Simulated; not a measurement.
All numbers were calculated with an electronic-structure code.

A structure relaxed at PBE0-D4/def2-TZVP, charge 0, multiplicity 1:

```tsv
atom	x (Å)	y (Å)	z (Å)
C1	0.945	-1.204	-0.418
C2	-0.281	-0.749	-0.193
Ge3	-0.552	1.057	0.345
F4	0.940	1.891	0.466
F5	-1.318	1.230	1.867
F6	-1.522	1.971	-0.729
H7	1.115	-2.231	-0.725
H8	1.823	-0.577	-0.306
H9	-1.151	-1.387	-0.308
```

Task: Give its formula and SMILES.

Result: C2H3F3Ge, `C=[CH][Ge]([F])([F])[F]`.

Task: Point group (tolerance 0.08 Å, 0.16 Å for H)?

Result: Cs.

Task: Summarise the bond lengths by kind.

Result: 1 × C–C 1.327 Å; 3 × C–H 1.085 to 1.086 Å; 1 × C–Ge 1.904 Å; 3 × F–Ge 1.712 to 1.714 Å.

Wall time of a run on this molecule: PBE0-D4/def2-TZVP vibrational analysis, 2.1 min. It ran on 4 threads of Intel Xeon Platinum 8488C. Shared host; development build.
